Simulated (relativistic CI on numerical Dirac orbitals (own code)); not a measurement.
## Line list: Electric-dipole lines, Og⁶⁹⁺

These numbers are calculated, not measured: Dirac-Coulomb-Breit CI, orbitals from a KLI potential per configuration, model QED (radiative potential, 1s self-energy scaled to tabulated hydrogen-like ionisation energies up to Z = 110 and extrapolated), unscaled Slater integrals (own radial code, finite nucleus).

Configurations in the expansion (outside the closed core [Ar] 3d10): 4s2 4p6 4d10 4f3, 4s2 4p6 4d9 4f4, 4s2 4p6 4d10 4f2 5s, 4s2 4p5 4d10 4f4, 4s2 4p6 4d10 4f 5s2, 4s2 4p6 4d10 4f2 5p, 4s2 4p4 4d10 4f5, 4s2 4p6 4d9 4f3 5s, 4s 4p6 4d10 4f4, 4s2 4p6 4d10 4f 5s 5p, 4s2 4p6 4d9 4f2 5s2, 4s2 4p6 4d10 4f2 5d, 4s2 4p6 4d9 4f3 5p, 4s2 4p6 4d10 4f 5s 5d, 4s2 4p6 4d10 4f 5p2, 4s2 4p6 4d10 4f2 5f, 4s2 4p6 4d10 4f2 5g, 4s2 4p6 4d10 4f 5p 5d, 4s2 4p5 4d10 4f3 5s, 4p6 4d10 4f5, 4s2 4p5 4d10 4f2 5s2, 4s2 4p6 4d10 4f2 6s, 4s2 4p6 4d10 4f 5d2, 4s2 4p6 4d10 4f2 6p, 4s2 4p6 4d10 4f2 6d, 4s2 4p6 4d10 4f2 6g, 4s 4p6 4d10 4f2 5s2, 4s2 4p6 4d10 4f2 7s, 4p6 4d10 4f4 5s. Levels of other configurations are missing.

```csv
λ vac (Å),Lower,Upper,A (s⁻¹),E lower (Ry),E upper (Ry)
22.380,4s2 4p6 4d10 4f3 2D°_3/2 [2],4s2 4p6 4d9 4f4 2F_5/2 [198],1.68e+12,0.8633,41.5819
22.449,4s2 4p6 4d10 4f3 4I°_11/2 [4],4s2 4p6 4d9 4f4 2H_11/2 [353],8.42e+11,4.1494,44.7418
22.481,4s2 4p6 4d10 4f3 4I°_11/2 [4],4s2 4p6 4d9 4f4 4K_13/2 [350],1.49e+12,4.1494,44.6844
22.499,4s2 4p6 4d10 4f3 4I°_11/2 [4],4s2 4p6 4d9 4f4 2H_11/2 [348],9.83e+11,4.1494,44.6520
22.581,4s2 4p6 4d10 4f3 2G°_9/2 [5],4s2 4p6 4d9 4f4 2H_9/2 [357],2.11e+12,4.5617,44.9169
22.609,4s2 4p6 4d10 4f3 4I°_9/2 [1],4s2 4p6 4d9 4f4 4K_11/2 [148],6.09e+12,0.0000,40.3055
22.612,4s2 4p6 4d10 4f3 2F°_5/2 [3],4s2 4p6 4d9 4f4 2G_7/2 [208],3.20e+12,1.4277,41.7271
22.680,4s2 4p6 4d10 4f3 2G°_9/2 [5],4s2 4p6 4d9 4f4 2H_11/2 [353],1.62e+12,4.5617,44.7418
22.683,4s2 4p6 4d10 4f3 2G°_7/2 [8],4s2 4p6 4d9 4f4 4G_7/2 [368],2.32e+12,4.9468,45.1201
22.694,4s2 4p6 4d10 4f3 2F°_5/2 [3],4s2 4p6 4d9 4f4 2F_5/2 [198],2.82e+12,1.4277,41.5819
22.730,4s2 4p6 4d10 4f3 2G°_9/2 [5],4s2 4p6 4d9 4f4 2H_11/2 [348],7.95e+11,4.5617,44.6520
22.747,4s2 4p6 4d10 4f3 2L°_15/2 [10],4s2 4p6 4d9 4f4 2K_13/2 [373],2.54e+12,5.2498,45.3103
22.774,4s2 4p6 4d10 4f3 2I°_11/2 [15],4s2 4p6 4d9 4f4 2I_11/2 [392],2.05e+12,5.5984,45.6123
22.799,4s2 4p6 4d10 4f3 2G°_7/2 [8],4s2 4p6 4d9 4f4 2H_9/2 [357],2.50e+12,4.9468,44.9169
22.800,4s2 4p6 4d10 4f3 2K°_13/2 [6],4s2 4p6 4d9 4f4 2L_15/2 [354],1.52e+12,4.8853,44.8527
22.822,4s2 4p6 4d10 4f3 4D°_5/2 [12],4s2 4p6 4d9 4f4 4H_7/2 [384],2.07e+12,5.5834,45.5135
22.864,4s2 4p6 4d10 4f3 2K°_13/2 [6],4s2 4p6 4d9 4f4 2H_11/2 [353],1.05e+12,4.8853,44.7418
22.887,4s2 4p6 4d10 4f3 2H°_9/2 [16],4s2 4p6 4d9 4f4 2H_9/2 [398],2.75e+12,5.9864,45.8029
22.897,4s2 4p6 4d10 4f3 2K°_13/2 [6],4s2 4p6 4d9 4f4 4K_13/2 [350],2.33e+12,4.8853,44.6844
22.930,4s2 4p6 4d10 4f3 4I°_9/2 [1],4s2 4p6 4d9 4f4 4I_9/2 [138],2.90e+12,0.0000,39.7404
22.939,4s2 4p6 4d10 4f3 4I°_9/2 [1],4s2 4p6 4d9 4f4 2H_9/2 [137],1.09e+12,0.0000,39.7254
22.973,4s2 4p6 4d10 4f3 2D°_3/2 [2],4s2 4p6 4d9 4f4 2F_5/2 [150],2.69e+12,0.8633,40.5295
23.010,4s2 4p6 4d10 4f3 2L°_15/2 [10],4s2 4p6 4d9 4f4 2L_15/2 [354],2.97e+12,5.2498,44.8527
23.060,4s2 4p6 4d10 4f3 2G°_9/2 [5],4s2 4p6 4d9 4f4 4H_7/2 [326],2.59e+12,4.5617,44.0792
23.089,4s2 4p6 4d10 4f3 2K°_13/2 [6],4s2 4p6 4d9 4f4 2H_11/2 [338],1.26e+12,4.8853,44.3528
23.137,4s2 4p6 4d10 4f3 4I°_9/2 [1],4s2 4p6 4d9 4f4 4H_7/2 [129],2.68e+12,0.0000,39.3859
23.265,4s2 4p6 4d10 4f3 2L°_15/2 [10],4s2 4p6 4d9 4f4 2M_17/2 [341],3.06e+12,5.2498,44.4193
23.341,4s2 4p6 4d10 4f3 2K°_13/2 [6],4s2 4p6 4d9 4f4 2K_15/2 [322],8.09e+11,4.8853,43.9273
23.434,4s2 4p6 4d10 4f3 2K°_13/2 [6],4s2 4p6 4d9 4f4 2K_15/2 [316],7.92e+11,4.8853,43.7718
23.454,4s2 4p6 4d10 4f3 4I°_11/2 [4],4s2 4p6 4d9 4f4 2I_13/2 [282],1.30e+12,4.1494,43.0030
```

Terms are leading LS components. Brackets give the number of a level in order of energy, since labels repeat. The list gives strong lines, with weight on those to low levels, without lines whose two gauges differ by over a factor of 2.5, among the lowest 400 of 9933 levels, so that lines to higher ones, which can be the strongest, are missing. Levels whose partners in the same complex of configurations lie outside the list can be far off, and so can their lines. Rates are taken at the computed energies, electric ones in the length gauge.

At this charge energies of transitions that change n are usually good to better than 1 %, and those within a shell (Δn = 0) to a few per cent.

LS names give the leading component of a level, which can be under half, so a name can repeat, a term be missing and a line seem to break the LS rules.

Run time: the calculation behind this took 12 s of wall time on one thread (processor not recorded).
